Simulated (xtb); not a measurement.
C$_{2}$H$_{5}$O, charge -1, singlet, from a rough starting geometry (a state made from the parent by changing its charge); GFN2-xTB run with xtb.

The xtb input:
```
$ xtb mol.xyz --gfn 2 --chrg -1 --opt vtight --json

# file mol.xyz
8

C      0.75406517     0.05930209     0.03141105
C     -0.76043801    -0.06411568    -0.05836234
O     -1.47133317     0.81433894    -0.71061670
H      1.21203041    -0.71204062     0.60684353
H      1.20289909     0.09534613    -0.95064545
H      1.05812659     1.01239176     0.55890420
H     -1.03391757    -0.17222861     1.02210997
H     -0.94670280    -1.15204054    -0.51619176
```

Problem. What does xtb print? Leave out banner, timings and long lists.

Solution. 
```
   ID    Z sym.   atoms
    1    6 C      1, 2
    2    8 O      3
    3    1 H      4-8

           -------------------------------------------------
          |                Calculation Setup                |
           -------------------------------------------------

           -------------------------------------------------
          |                 G F N 2 - x T B                 |
           -------------------------------------------------

          ...................................................
          :                      SETUP                      :
          :.................................................:
          :  # basis functions                  17          :
          :  # atomic orbitals                  17          :
          :  # shells                           11          :
          :  # electrons                        20          :
          :  max. iterations                   250          :
          :  Hamiltonian                  GFN2-xTB          :
          :  restarted?                      false          :
          :  GBSA solvation                  false          :
          :  PC potential                    false          :
          :  electronic temp.          300.0000000     K    :
          :  accuracy                    1.0000000          :
          :  -> integral cutoff          0.2500000E+02      :
          :  -> integral neglect         0.1000000E-07      :
          :  -> SCF convergence          0.1000000E-05 Eh   :
          :  -> wf. convergence          0.1000000E-03 e    :
          :  Broyden damping             0.4000000          :
          :  net charge                         -1          :
          :  unpaired electrons                  0          :
          ...................................................

 iter      E             dE          RMSdq      gap      omega  full diag
   1    -11.0347893 -0.110348E+02  0.499E+00   11.71       0.0  T
   2    -11.1352045 -0.100415E+00  0.207E+00    9.80       1.0  T
   3    -11.1365497 -0.134522E-02  0.116E+00    9.58       1.0  T
   4    -11.1368818 -0.332155E-03  0.268E-01    9.38       1.0  T
   5    -11.1369437 -0.618217E-04  0.120E-01    9.47       1.0  T
   6    -11.1369554 -0.117596E-04  0.274E-02    9.51       1.3  T
   7    -11.1369561 -0.661701E-06  0.553E-03    9.50       6.4  T
   8    -11.1369561 -0.757727E-08  0.219E-03    9.50      16.1  T
   9    -11.1369561 -0.191647E-07  0.401E-04    9.50      88.2  T
[...]
         :: total energy             -11.033922708076 Eh    ::
 * total energy  :   -11.0339227 Eh     change       -0.1015774E-09 Eh
 * total energy  :   -11.0384224 Eh     change       -0.4499667E-02 Eh
 * total energy  :   -11.0391730 Eh     change       -0.7506395E-03 Eh
 * total energy  :   -11.0393117 Eh     change       -0.1386556E-03 Eh
 * total energy  :   -11.0393425 Eh     change       -0.3080623E-04 Eh
 * total energy  :   -11.0393507 Eh     change       -0.8202079E-05 Eh
 * total energy  :   -11.0393516 Eh     change       -0.8921957E-06 Eh
 * total energy  :   -11.0393517 Eh     change       -0.1084503E-06 Eh
 * total energy  :   -11.0393517 Eh     change       -0.2149095E-07 Eh
   *** GEOMETRY OPTIMIZATION CONVERGED AFTER 9 ITERATIONS ***
         :: total energy             -11.039351700905 Eh    ::
[...]
     1   6 C        3.742    -0.093    22.348     6.744
     2   6 C        3.639     0.204    17.712     6.053
     3   8 O        0.855    -0.765    30.554     7.411
     4   1 H        0.924    -0.040     3.849     3.068
     5   1 H        0.925    -0.011     3.264     2.825
     6   1 H        0.925    -0.011     3.265     2.826
     7   1 H        0.908    -0.141     7.276     4.220
     8   1 H        0.908    -0.141     7.276     4.220

 Mol. C6AA /au·bohr⁶  :        643.033126
 Mol. C8AA /au·bohr⁸  :      12260.695043
 Mol. α(0) /au        :         37.366913

Wiberg/Mayer (AO) data.
largest (>0.10) Wiberg bond orders for each atom

 ---------------------------------------------------------------------------
     #   Z sym  total        # sym  WBO       # sym  WBO       # sym  WBO
 ---------------------------------------------------------------------------
     1   6 C    3.975 --     6 H    0.992     5 H    0.992     4 H    0.990
                             2 C    0.926
     2   6 C    3.974 --     3 O    1.236     1 C    0.926     8 H    0.906
                             7 H    0.906
     3   8 O    1.443 --     2 C    1.236
     4   1 H    0.998 --     1 C    0.990
     5   1 H    1.000 --     1 C    0.992
     6   1 H    1.000 --     1 C    0.992
     7   1 H    0.980 --     2 C    0.906
     8   1 H    0.980 --     2 C    0.906
 ---------------------------------------------------------------------------

Topologies differ in total number of bonds
Writing topology from bond orders to xtbtopo.mol

molecular dipole:
                 x           y           z       tot (Debye)
 q only:        2.012      -0.877       0.809
   full:        2.311      -1.164       1.023       7.072
molecular quadrupole (traceless):
                xx          xy          yy          xz          yz          zz
 q only:       -4.151       4.095       1.604      -3.641       2.268       2.547
  q+dip:       -4.876       5.570       1.719      -4.816       3.222       3.157
   full:       -4.751       5.413       1.727      -4.671       3.032       3.024

optimized geometry written to: xtbopt.xyz

           -------------------------------------------------
          | TOTAL ENERGY              -11.039351700905 Eh   |
          | GRADIENT NORM               0.000036396911 Eh/α |
          | HOMO-LUMO GAP              10.530511389846 eV   |
           -------------------------------------------------

normal termination of xtb
```
